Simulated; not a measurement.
All-electron atom: Ru in [Kr] 4d7.5 5s0.5 (fractional occupations, a model configuration).

All-electron calculation, Dirac Kohn-Sham, OLYP, spin-unpolarised, spherical densities, finite nucleus; open shells fill j = l - 1/2 first; Fermi nuclear charge, rms radius 4.4809 fm. Program: a radial shooting solver on a logarithmic mesh with Libxc functionals.

Energy parts (hartree):
| part | energy |
|---|---|
| total | -4533.32001 |
| kinetic | 4717.31123 |
| electron-nucleus | -10969.15578 |
| Hartree | 1854.20705 |
| exchange-correlation | -135.68251 |

Orbitals (lengths in bohr, moments of r in powers of bohr):
| orbital | occ. | eigenvalue (hartree) | <r> | <1/r> |
|---|---|---|---|---|
| 1s1/2 | 2 | -805.5928 | 0.03344 | 45.87 |
| 2s1/2 | 2 | -115.8542 | 0.1453 | 10.49 |
| 2p1/2 | 2 | -107.0629 | 0.1236 | 10.47 |
| 2p3/2 | 4 | -102.2528 | 0.1284 | 9.921 |
| 3s1/2 | 2 | -20.36471 | 0.4022 | 3.628 |
| 3p1/2 | 2 | -16.95296 | 0.3953 | 3.530 |
| 3p3/2 | 4 | -16.13517 | 0.4059 | 3.397 |
| 3d3/2 | 4 | -10.10182 | 0.3814 | 3.221 |
| 3d5/2 | 6 | -9.94204 | 0.3849 | 3.186 |
| 4s1/2 | 2 | -2.74484 | 1.020 | 1.347 |
| 4p1/2 | 2 | -1.73273 | 1.110 | 1.223 |
| 4p3/2 | 4 | -1.60949 | 1.141 | 1.183 |
| 4d3/2 | 4 | -0.15033 | 1.724 | 0.8053 |
| 4d5/2 | 3.5 | -0.13888 | 1.758 | 0.7918 |
| 5s1/2 | 0.5 | -0.12551 | 3.637 | 0.3571 |

The highest occupied level is 5s1/2 at -3.415 eV. The density falls to 0.001 e/bohr^3 at r = 4.37 bohr. The electron density at the nucleus is 1.1e+05 e/bohr^3.

Run time: the calculation behind this took 0.18 s of wall time on one thread (processor not recorded).
